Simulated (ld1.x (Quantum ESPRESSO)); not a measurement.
**Pseudopotential generation for lithium (Li): PAW, PBE, scalar-relativistic.**

The input file (ld1.x (Quantum ESPRESSO) 7.5):

```
&input
   title='Li', zed=3., rel=1, dft='PBE', iswitch=3,
   config='[He] 2s0.5 2p0.5',
   nld=2, rlderiv=4.65, eminld=-6.0, emaxld=5.0, deld=0.02
 /
 &inputp
   pseudotype=3, lpaw=.true., tm=.true., lloc=-1, rcloc=2.15,
   nlcc=.false.,
   which_augfun='PSQ', rmatch_augfun_nc=.true.,
   file_pseudopw='Li.UPF', file_wfcaegen='ae.wfc', file_wfcncgen='nc.wfc', file_beta='beta', file_chi='chi', file_wfcusgen='us.wfc'
 /
4
1S  1  0   2.00   0.00  1.05  1.40  0.0
2S  2  0   0.50   0.00  1.05  1.40  0.0
2P  2  1   0.50   0.00  3.30  4.30  0.0
2P  2  1   0.00   4.35  3.30  4.30  0.0
 &test
   configts(1)='1s2 2s0.5 2p0.5'
 /
```

Command:

```bash
ld1.x < Li.in > Li.out
```

Output (shortened: banner, matrices, multipoles, cross overlaps and the repeated all-electron block are left out):

```
Program LD1 v.7.5
     --------------------------- All-electron run ----------------------------

     Li
     scalar relativistic calculation

     atomic number is  3.00
     dft =PBE   lsd =0 sic =0 latt =0  beta=0.20 tr2=1.0E-14
     Exchange-correlation= PBE
                           (   1   4   3   4   0   0   0)
     mesh =1017 r(mesh) =  99.62247 a.u. xmin = -7.00 dx = 0.01250
     1 Ry =  13.60569312 eV, c = 137.03599908

     n l     nl                  e(Ry)          e(Ha)          e(eV)
     1 0     1S 1( 2.00)        -3.8680        -1.9340       -52.6267
     2 0     2S 1( 0.50)        -0.2305        -0.1152        -3.1357
     2 1     2P 1( 0.50)        -0.0990        -0.0495        -1.3465

     final scf error:  9.7E-15 reached in  29 iterations

     Etot =     -14.838878 Ry,      -7.419439 Ha,    -201.893223 eV

     Ekin =      14.744641 Ry,       7.372320 Ha,     200.611061 eV
     Encl =     -33.965268 Ry,     -16.982634 Ha,    -462.121012 eV
     Eh   =       7.922304 Ry,       3.961152 Ha,     107.788440 eV
     Exc  =      -3.540555 Ry,      -1.770278 Ha,     -48.171711 eV

     normalization and overlap integrals

     s(1S/1S) =  1.000000  <r> =   0.5813  <r2> =    0.4646  r(max) =   0.3593
     s(2S/2S) =  1.000000  <r> =   3.8886  <r2> =   18.0261  r(max) =   3.1233
     s(2P/2P) =  1.000000  <r> =   4.9589  <r2> =   30.3892  r(max) =   3.8628

     ------------------------ End of All-electron run ------------------------

     --------------------- Generating PAW atomic setup --------------------

      Generating local potential from pseudized AE potential:
      Matching radius rcloc =   2.1500

      Local pseudo, rcloc= 2.174 Estimated cut-off energy=     4.53 Ry

      Computing core charge for PAW:
      Integrated core pseudo-charge :   0.00
      Wfc-us  1S rcutus= 1.386  Estimated cut-off energy=    27.43 Ry
      Wfc-us  2S rcutus= 1.386  Estimated cut-off energy=    59.89 Ry
      Wfc-us  2P rcutus= 4.269  Estimated cut-off energy=     4.16 Ry
      Wfc-us  2P rcutus= 4.269  Estimated cut-off energy=     5.72 Ry

     Required augmentation: PSQ   radius:    4.300000

     Q pseudized with Bessel functions
     Expected ecutrho=     257.9508 due to l1=  0   l2=  1

     Estimated PAW energy =  -14.838872 Ryd

     ------------------- End of pseudopotential generation -------------------

     Computing logarithmic derivative in   4.63046
     Computing logarithmic derivative in   4.63046
     Computing the partial wave expansion
     R is outside the sphere for l=    0 j= 0.00
     R is outside the sphere for l=    0 j= 0.00
     R is outside the sphere for l=    1 j= 0.00
     R is outside the sphere for l=    1 j= 0.00

     ---------------------- Testing the pseudopotential ----------------------

     Li
     scalar relativistic calculation

     atomic number is  3.00   valence charge is  3.00
     dft = SLA  PW   PBX  PBC   lsd =0 sic =0 latt =0  beta=0.20 tr2=1.0E-14
     mesh =1017 r(mesh) =  99.62247 xmin = -7.00 dx = 0.01250

     n l     nl             e AE (Ry)        e PS (Ry)    De AE-PS (Ry)
     1 0     1S   1( 2.00)       -3.86799       -3.86798       -0.00001
     2 0     2S   1( 0.50)       -0.23047       -0.23047       -0.00000
     2 1     2P   1( 0.50)       -0.09896       -0.09896       -0.00000

     eps = 1.8E-16  iter =  4

     Etot =     -14.838878 Ry,      -7.419439 Ha,    -201.893223 eV
     Etotps =   -14.838872 Ry,      -7.419436 Ha,    -201.893136 eV

     Ekin =      14.744694 Ry,       7.372347 Ha,     200.611775 eV
     Encl =     -33.965322 Ry,     -16.982661 Ha,    -462.121752 eV
     Ehrt =       7.922318 Ry,       3.961159 Ha,     107.788624 eV
     Ecxc =      -3.540561 Ry,      -1.770280 Ha,     -48.171783 eV

     ---------------------- End of pseudopotential test ----------------------
```

The ghost test of this file was not conclusive. Its overlap operator is not positive definite in a basis up to 400 Ry (lowest eigenvalue p -0.01), so the file is unfit for use: the generalised eigenproblem breaks down once the basis is large enough, and its test numbers describe a broken file.

Generation and configuration tests took about 3.5 s on one core of a shared server CPU.
